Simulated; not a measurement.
A set of 12 reactions (group exchange), with CCSD(T)/CBS values in kJ/mol:

```json
{"reaction": "`[BH2][Al]([NH2])[NH2]` + `COCCCl` → `C[O][Al]([NH2])[NH2]` + `BCCCl`", "ΔE": "-235.9"}
{"reaction": "`C[N](C)[Hf]([NH2])([OH])[Cl]` + `C#C` → `C#[C][Hf]([OH])([Cl])[N](C)C` + NH₃", "ΔE": "19.5"}
{"reaction": "`C=C[Te][SiH3]` + `OBO` → `OB(O)[Te][SiH3]` + `C=C`", "ΔE": "-69.7"}
{"reaction": "`[NH2][AlH][CH]1CC1` + CH₄ → `[CH3][AlH][CH]1CC1` + NH₃", "ΔE": "101.3"}
{"reaction": "`C[SiH2][GeH2][SH]` + BH₃ → `B[SiH2]C` + `[SH][GeH3]`", "ΔE": "42.7"}
{"reaction": "`CC[N](CC)[Sn]([CH3])([CH3])[CH3]` + CH₄ → `[CH3][Sn]([CH3])([CH3])[CH3]` + `CCNCC`", "ΔE": "21.2"}
{"reaction": "`C[SiH2][GeH2][CH3]` + `CCB(F)F` → `CC(C)B(F)F` + `C[SiH2][GeH3]`", "ΔE": "32.1"}
{"reaction": "`FCCCOCF` + `C#CC` → `CC#CCF` + `OCCCF`", "ΔE": "-4.0"}
{"reaction": "`O=[C](O)[GeH3]` + `C=C(C)[SiH3]` → `[SiH3][GeH3]` + `C=C(C)C(=O)O`", "ΔE": "-41.1"}
{"reaction": "`CCCCCC` + `CCCCCS` → `CCCCCCCCCCS` + CH₄", "ΔE": "-9.1"}
{"reaction": "`[NH2][GaH][SiH2][SiH3]` + `NBS` → `NB(S)[SiH2][SiH3]` + `[NH2][GaH2]`", "ΔE": "41.2"}
{"reaction": "`OC1([SeH])CC1` + `[SiH3][TeH]` → `[SeH][SiH2][TeH]` + `OC1CC1`", "ΔE": "-97.0"}
```

Program: an electronic-structure code. Geometries: PBE0-D4/def2-TZVP. ΔE: electronic, gas phase. CCSD(T)/CBS is the MP2 limit (def2-TZVPP, def2-QZVPP) plus CCSD(T) − MP2 in def2-TZVPP, frozen cores. This one scheme is used for every species. DFT in def2-TZVPP. Elements past krypton have def2 core potentials. For Ga, Ge, Hf, Se, Sn, Te outer-core shells are correlated without core-valence functions, which leaves a few kJ/mol of doubt a bond. Scalar relativity is left out up to krypton. Each species was taken in one conformer, which may not be the lowest.

Problem. Give the mean, mean absolute and largest difference (level minus CCSD(T)/CBS, kJ/mol) for: PBE-D4, ωB97X-V, ωB97M-V, B2PLYP, PBE, r2SCAN, PBE0, MP2/def2-TZVPP, CCSD/def2-TZVPP, HF/def2-QZVPP, SCS-MP2/def2-QZVPP, HF/CBS(def2), MP2/CBS(def2), CCSD/CBS(def2). (An estimate is asked.)

Solution. The calculation gave: 
| level | mean | mean absolute | largest |
| --- | --- | --- | --- |
| PBE-D4 | -0.5 | 4.0 | 15.0 |
| ωB97X-V | -0.3 | 3.6 | -7.3 |
| ωB97M-V | -0.7 | 2.4 | -6.6 |
| B2PLYP | -0.8 | 3.2 | -14.5 |
| PBE | -2.2 | 5.9 | -21.8 |
| r2SCAN | -2.3 | 3.2 | -11.3 |
| PBE0 | -3.9 | 6.0 | -24.3 |
| MP2/def2-TZVPP | 0.3 | 3.8 | -11.4 |
| CCSD/def2-TZVPP | -0.3 | 2.1 | -9.0 |
| HF/def2-QZVPP | -3.9 | 6.2 | -35.0 |
| SCS-MP2/def2-QZVPP | 0.3 | 3.3 | -8.4 |
| HF/CBS(def2) | -4.0 | 6.3 | -34.9 |
| MP2/CBS(def2) | -0.2 | 3.8 | -15.4 |
| CCSD/CBS(def2) | -0.8 | 1.7 | -6.6 |

The largest T1 diagnostic in the set is 0.015, for `O=[C](O)[GeH3]` (customary mark 0.02).

CCSD(T)/CBS is a level of theory with its own doubt, and the functionals carry their triple-zeta basis error, so these figures describe this set and don't rank the functionals.

Wall-clock times of runs on species here (4 to 33 atoms): PBE-D4/def2-TZVPP single point (45 runs), 0.3 to 5 s each on 2 to 11 threads, plus one NVIDIA H100 GPU for 9 of the runs; wB97X-V/def2-TZVPP single point (45 runs), 0.75 to 13 s each on 2 to 11 threads, plus one NVIDIA H100 GPU for 9 of the runs; MP2/def2-QZVPP single point (37 runs), 4.5 to 78 s each on 2 to 11 threads, plus one NVIDIA H100 GPU for 9 of the runs; PBE0-D4/def2-TZVP vibrational analysis (29 runs), 1.7 s to 4.5 min each on 2 to 4 threads, plus one NVIDIA H100 GPU for 2 of the runs. They ran on various AMD EPYC, Arm Neoverse and Intel Xeon processors (where recorded). Some hosts and some GPUs were shared, so the times are rough. The program was a development build.
